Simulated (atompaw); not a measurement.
PBE PAW (atompaw) dataset for chlorine, scalar-relativistic all-electron reference.

Input for atompaw 4.2.0.5:

```
Cl 17
GGA-PBE scalarrelativistic loggrid 1500 logderivrange -4 5 226
3 3 0 0 0 0
3 0 1.5
3 1 5.5
0 0 0
c
c
v
c
v
2
1.45 1.35 1.05 1.35
y
0.85
n
y
0.35
n
y
0.4
y
2.6
n
custom rrkj gramschmidtortho sinc
3 0.5 ultrasoft
1.45
1.45
1.25
1.45
1.40
1.45
PWSCFOUT
UPFDX 0.0125d0 UPFXMIN -7.d0 UPFZMESH 17.d0
END
```

Command:

```bash
atompaw < Cl.input > Cl.log
```

The program printed (summary file):

```
Completed calculations for Cl (AE)

 Exchange-correlation type: GGA, Perdew-Burke-Ernzerhof

 Radial integration grid is logarithmic
 r0 =   4.7245608E-04 h =   8.0317534E-03   n =      1500 rmax =   8.0000000E+01

 Scalar relativistic calculation

 AEatom converged in  30 iterations
   nz     =  17.00
   delta  =       1.142426032913E-17

 All Electron Orbital energies:
  n  l      occupancy      energy
  1  0      2.0000000E+00 -2.0226881E+02
  2  0      2.0000000E+00 -1.8623660E+01
  3  0      1.5000000E+00 -1.5453229E+00
  2  1      6.0000000E+00 -1.4134656E+01
  3  1      5.5000000E+00 -6.5202212E-01

 Total energy
   Total                    :     -922.42105122497242

 ---
 Completed calculations for Cl (SC)

 Exchange-correlation type: GGA, Perdew-Burke-Ernzerhof

 Radial integration grid is logarithmic
 r0 =   4.7245608E-04 h =   8.0317534E-03   n =      1500 rmax =   8.0000000E+01

 Scalar relativistic calculation

 SCatom converged in   5 iterations
   nz     =  17.00
   delta  =       9.095235521186E-17

 Valence Electron Orbital energies:
  n  l      occupancy      energy
   3  0      1.5000000E+00 -1.5453229E+00
   3  1      5.5000000E+00 -6.5202212E-01

 Total energy
   Total                    :     -922.42105122667658
   Valence                  :      -78.75341068888578

 PAW parameters:
       lmax =            2
         rc =    1.4533374138829673
        irc =         1001
   rc_shape =    1.3519559918365625
    rc_vloc =    1.0538701728665527
    rc_core =    1.3519559918365625
   Vloc: Non norm-conserving form with l= 3;e=   5.0000E-01
   Projector type: RRKJ pseudization + Gram-Schmidt ortho.
   Sinc^2 compensation charge shape zeroed at   1.3520E+00

 Number of basis functions     6
 No.   n  nodes  l      Energy         Cp coeff         Occ
  1    3    2    0   -0.1545323E+01  0.1000000E+01  0.1500000E+01
  2  999    3    0    0.8500000E+00  0.8085351E-02  0.0000000E+00
  3    3    1    1   -0.6520221E+00  0.1000000E+01  0.5500000E+01
  4  999    2    1    0.3500000E+00 -0.1425651E-01  0.0000000E+00
  5  999    0    2    0.4000000E+00  0.1000000E+01  0.0000000E+00
  6  999    1    2    0.2600000E+01 -0.7871450E-01  0.0000000E+00

 Eigenvalues of overlap operator (in the basis of projectors):
    1        1.06754794E-01
    2        1.16014153E+00
    3        1.79692643E+00
    4        2.72588305E+00
    5        2.86702339E+00
    6        6.05189789E+01

 Orbital leakage outside PAW augmentation regions
   orb  is_core?  %out_of_sphere
   1 0    T           0.00
   2 0    T           0.03
   3 0    F          49.97
   2 1    T           0.05
   3 1    F          64.15

 Summary of PAW energies
   Total valence energy     :    -78.75345824539963
   Smooth energy            :     29.03022512965777
   One center               :   -107.78368337505741
   Smooth kinetic           :     11.72615141883932
   Vloc energy              :     -1.96722985964358
   Smooth exch-corr         :     -6.29048781401598
   One-center xc            :    -49.79941655369916
```

The run took about 1.7 s on one core of a shared server CPU.
